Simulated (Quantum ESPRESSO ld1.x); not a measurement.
The run below uses ld1.x (Quantum ESPRESSO 7.5).

```
 &input
    atom='At',
    iswitch=1,
    rel=2,
    dft='PW86PBE',
    config='[Hg] 6p4 7s0 5f0 6d0 7p0',
    rel_dist='average',
    verbosity='high',
    lsmall=.true.,
    prefix='ld1',
    max_out_wfc=37,
    file_charge='ld1.rho',
 /
```

Command: `OMP_NUM_THREADS=1 ld1.x < ld1.in > ld1.out`

Output (excerpt):

```
     Program LD1 v.7.5 starts

     --------------------------- All-electron run ----------------------------

     dirac relativistic calculation

     atomic number is 85.00
     dft =PW86PBE   lsd =0 sic =0 latt =0  beta=0.20 tr2=1.0E-14
     Exchange-correlation= PW86PBE
                           (   1   4  21   4   0   0   0)
     mesh =2131 r(mesh) =  99.22091 a.u. xmin = -8.00 dx = 0.00800
     1 Ry =  13.60569312 eV, c = 137.03599908

     n l j   nl                  e(Ry)          e(Ha)          e(eV)
     Spin orbit split results
     1 0 0.5 1S 1( 2.00)   -7039.612104183   -3519.806052092 -95778.8019944
     2 0 0.5 2S 1( 2.00)   -1275.331078448    -637.665539224 -17351.7632836
     2 1 0.5 2P 1( 2.00)   -1225.980218594    -612.990109297 -16680.3106291
     2 1 1.5 2P 1( 4.00)   -1034.827516223    -517.413758111 -14079.5456210
     3 0 0.5 3S 1( 2.00)    -311.643954943    -155.821977471  -4240.1320146
     3 1 0.5 3P 1( 2.00)    -289.375918694    -144.687959347  -3937.1599469
     3 1 1.5 3P 1( 4.00)    -246.277428997    -123.138714499  -3350.7751221
     4 0 0.5 4S 1( 2.00)     -73.944906532     -36.972453266  -1006.0717063
     4 1 0.5 4P 1( 2.00)     -64.178755959     -32.089377980   -873.1964586
     4 1 1.5 4P 1( 4.00)     -53.433317656     -26.716658828   -726.9973226
     3 2 1.5 3D 1( 4.00)    -210.230316887    -105.115158443  -2860.3291767
     3 2 2.5 3D 1( 6.00)    -201.177179878    -100.588589939  -2737.1549728
     5 0 0.5 5S 1( 2.00)     -14.296592704      -7.148296352   -194.5150530
     5 1 0.5 5P 1( 2.00)     -10.822674627      -5.411337313   -147.2499897
     5 1 1.5 5P 1( 4.00)      -8.649630749      -4.324815375   -117.6842216
     4 2 1.5 4D 1( 4.00)     -37.663906507     -18.831953254   -512.4435537
     4 2 2.5 4D 1( 6.00)     -35.661045613     -17.830522807   -485.1932431
     6 0 0.5 6S 1( 2.00)      -2.028131390      -1.014065695    -27.5941333
     5 2 1.5 5D 1( 4.00)      -3.719050567      -1.859525283    -50.6002607
     5 2 2.5 5D 1( 6.00)      -3.432821449      -1.716410725    -46.7059152
     4 3 2.5 4F 1( 6.00)     -15.142132381      -7.571066191   -206.0192064
     4 3 3.5 4F 1( 8.00)     -14.665460083      -7.332730041   -199.5337494
     6 1 0.5 6P 1( 1.33)      -1.237690952      -0.618845476    -16.8396433
     6 1 1.5 6P 1( 2.67)      -0.996151105      -0.498075552    -13.5533262
     7 0 0.5 7S 1( 0.00)      -0.401679507      -0.200839754     -5.4651281
     5 3 2.5 5F 1( 0.00)      -0.072646821      -0.036323410     -0.9884103
     5 3 3.5 5F 1( 0.00)      -0.072608783      -0.036304392     -0.9878928
     6 2 1.5 6D 1( 0.00)      -0.282051374      -0.141025687     -3.8375044
     6 2 2.5 6D 1( 0.00)      -0.271130320      -0.135565160     -3.6889159
     7 1 0.5 7P 1( 0.00)      -0.254547247      -0.127273623     -3.4632917
     7 1 1.5 7P 1( 0.00)      -0.223025787      -0.111512893     -3.0344204
     Averaged results
     1 0     1S 1( 2.00)   -7039.612104183   -3519.806052092 -95778.8019944
     2 0     2S 1( 2.00)   -1275.331078448    -637.665539224 -17351.7632836
     2 1     2P 1( 6.00)   -1098.545083680    -549.272541840 -14946.4672903
     3 0     3S 1( 2.00)    -311.643954943    -155.821977471  -4240.1320146
     3 1     3P 1( 6.00)    -260.643592229    -130.321796115  -3546.2367303
     4 0     4S 1( 2.00)     -73.944906532     -36.972453266  -1006.0717063
     4 1     4P 1( 6.00)     -57.015130424     -28.507565212   -775.7303679
     3 2     3D 1(10.00)    -204.798434682    -102.399217341  -2786.4246544
     5 0     5S 1( 2.00)     -14.296592704      -7.148296352   -194.5150530
     5 1     5P 1( 6.00)      -9.373978709      -4.686989354   -127.5394776
     4 2     4D 1(10.00)     -36.462189971     -18.231094985   -496.0933673
     6 0     6S 1( 2.00)      -2.028131390      -1.014065695    -27.5941333
     5 2     5D 1(10.00)      -3.547313096      -1.773656548    -48.2636534
     4 3     4F 1(14.00)     -14.869748211      -7.434874105   -202.3132310
     6 1     6P 1( 4.00)      -1.076664387      -0.538332194    -14.6487652
     7 0     7S 1( 0.00)      -0.401679507      -0.200839754     -5.4651281
     5 3     5F 1( 0.00)      -0.072625085      -0.036312543     -0.9881146
     6 2     6D 1( 0.00)      -0.275498741      -0.137749371     -3.7483513
     7 1     7P 1( 0.00)      -0.233532940      -0.116766470     -3.1773775

     final scf error:  5.7E-15 reached in  27 iterations

     Etot =  -45855.199659 Ry,  -22927.599829 Ha, -623891.774652 eV

     Ekin =   54167.224293 Ry,   27083.612147 Ha,  736982.631059 eV
     Encl = -116650.086230 Ry,  -58325.043115 Ha,-1587105.276021 eV
     Eh   =   17459.193541 Ry,    8729.596770 Ha,  237544.429492 eV
     Exc  =    -831.531263 Ry,    -415.765631 Ha,  -11313.559182 eV

     normalization and overlap integrals

     s(1S/1S) =  1.000000  <r> =   0.0153  <r2> =    0.0003  r(max) =   0.0093
     LC norm =  0.89368302 + SC norm =  0.10631698 =  1.00000000
     s(2S/2S) =  1.000000  <r> =   0.0635  <r2> =    0.0048  r(max) =   0.0542
     LC norm =  0.97532783 + SC norm =  0.02467217 =  1.00000000
     s(2P/2P) =  1.000000  <r> =   0.0520  <r2> =    0.0034  r(max) =   0.0403
     LC norm =  0.97524447 + SC norm =  0.02475553 =  1.00000000
     s(2P/2P) =  1.000000  <r> =   0.0613  <r2> =    0.0046  r(max) =   0.0477
     LC norm =  0.97846719 + SC norm =  0.02153281 =  1.00000000
     s(3S/3S) =  1.000000  <r> =   0.1652  <r2> =    0.0314  r(max) =   0.1534
     LC norm =  0.99164176 + SC norm =  0.00835824 =  1.00000000
     s(3P/3P) =  1.000000  <r> =   0.1559  <r2> =    0.0284  r(max) =   0.1428
     LC norm =  0.99170274 + SC norm =  0.00829726 =  1.00000000
     s(3P/3P) =  1.000000  <r> =   0.1728  <r2> =    0.0347  r(max) =   0.1584
     LC norm =  0.99263988 + SC norm =  0.00736012 =  1.00000000
     s(4S/4S) =  1.000000  <r> =   0.3629  <r2> =    0.1488  r(max) =   0.3442
     LC norm =  0.99707831 + SC norm =  0.00292169 =  1.00000000
     s(4P/4P) =  1.000000  <r> =   0.3632  <r2> =    0.1502  r(max) =   0.3414
     LC norm =  0.99717966 + SC norm =  0.00282034 =  1.00000000
     s(4P/4P) =  1.000000  <r> =   0.3981  <r2> =    0.1800  r(max) =   0.3728
     LC norm =  0.99753681 + SC norm =  0.00246319 =  1.00000000
     s(3D/3D) =  1.000000  <r> =   0.1498  <r2> =    0.0263  r(max) =   0.1236
     LC norm =  0.99275580 + SC norm =  0.00724420 =  1.00000000
     s(3D/3D) =  1.000000  <r> =   0.1549  <r2> =    0.0280  r(max) =   0.1276
     LC norm =  0.99300176 + SC norm =  0.00699824 =  1.00000000
     s(5S/5S) =  1.000000  <r> =   0.7900  <r2> =    0.6984  r(max) =   0.7359
     LC norm =  0.99916959 + SC norm =  0.00083041 =  1.00000000
     s(5P/5P) =  1.000000  <r> =   0.8358  <r2> =    0.7858  r(max) =   0.7659
     LC norm =  0.99925898 + SC norm =  0.00074102 =  1.00000000
     s(5P/5P) =  1.000000  <r> =   0.9207  <r2> =    0.9536  r(max) =   0.8431
     LC norm =  0.99937382 + SC norm =  0.00062618 =  1.00000000
     s(4D/4D) =  1.000000  <r> =   0.3999  <r2> =    0.1846  r(max) =   0.3640
     LC norm =  0.99774367 + SC norm =  0.00225633 =  1.00000000
     s(4D/4D) =  1.000000  <r> =   0.4109  <r2> =    0.1946  r(max) =   0.3728
     LC norm =  0.99783441 + SC norm =  0.00216559 =  1.00000000
     s(6S/6S) =  1.000000  <r> =   1.9297  <r2> =    4.1844  r(max) =   1.7046
     LC norm =  0.99984580 + SC norm =  0.00015420 =  1.00000000
     s(5D/5D) =  1.000000  <r> =   1.1012  <r2> =    1.3910  r(max) =   0.9506
     LC norm =  0.99955999 + SC norm =  0.00044001 =  1.00000000
     s(5D/5D) =  1.000000  <r> =   1.1376  <r2> =    1.4858  r(max) =   0.9737
     LC norm =  0.99958528 + SC norm =  0.00041472 =  1.00000000
     s(4F/4F) =  1.000000  <r> =   0.4149  <r2> =    0.2044  r(max) =   0.3254
     LC norm =  0.99818768 + SC norm =  0.00181232 =  1.00000000
     s(4F/4F) =  1.000000  <r> =   0.4208  <r2> =    0.2102  r(max) =   0.3307
     LC norm =  0.99822491 + SC norm =  0.00177509 =  1.00000000
     s(6P/6P) =  1.000000  <r> =   2.2822  <r2> =    5.9054  r(max) =   1.9530
     LC norm =  0.99989255 + SC norm =  0.00010745 =  1.00000000
     s(6P/6P) =  1.000000  <r> =   2.5784  <r2> =    7.5355  r(max) =   2.2020
     LC norm =  0.99991695 + SC norm =  0.00008305 =  1.00000000
     s(7S/7S) =  1.000000  <r> =   5.0006  <r2> =   28.0484  r(max) =   4.4520
     LC norm =  0.99997507 + SC norm =  0.00002493 =  1.00000000
     s(5F/5F) =  1.000000  <r> =  13.1177  <r2> =  202.0805  r(max) =  10.9064
     LC norm =  0.99999783 + SC norm =  0.00000217 =  1.00000000
     s(5F/5F) =  1.000000  <r> =  13.1362  <r2> =  202.5695  r(max) =  10.9064
     LC norm =  0.99999785 + SC norm =  0.00000215 =  1.00000000
     s(6D/6D) =  1.000000  <r> =   4.5372  <r2> =   23.9629  r(max) =   3.6450
     LC norm =  0.99997544 + SC norm =  0.00002456 =  1.00000000
     s(6D/6D) =  1.000000  <r> =   4.6876  <r2> =   25.5498  r(max) =   3.7635
     LC norm =  0.99997691 + SC norm =  0.00002309 =  1.00000000
     s(7P/7P) =  1.000000  <r> =   6.3412  <r2> =   45.3484  r(max) =   5.6145
     LC norm =  0.99998393 + SC norm =  0.00001607 =  1.00000000
     s(7P/7P) =  1.000000  <r> =   7.0281  <r2> =   55.6542  r(max) =   6.2298
     LC norm =  0.99998666 + SC norm =  0.00001334 =  1.00000000

     LC charge = 83.38966226 + SC charge =  0.61033774 = 84.00000000

     ------------------------ End of All-electron run ------------------------
```

Run on one thread of a shared host, so times are rough (Intel(R) Xeon(R) Processor @ 2.60GHz): 0.92 s of CPU time, 0.98 s wall, 27 iterations on 2131 mesh points.
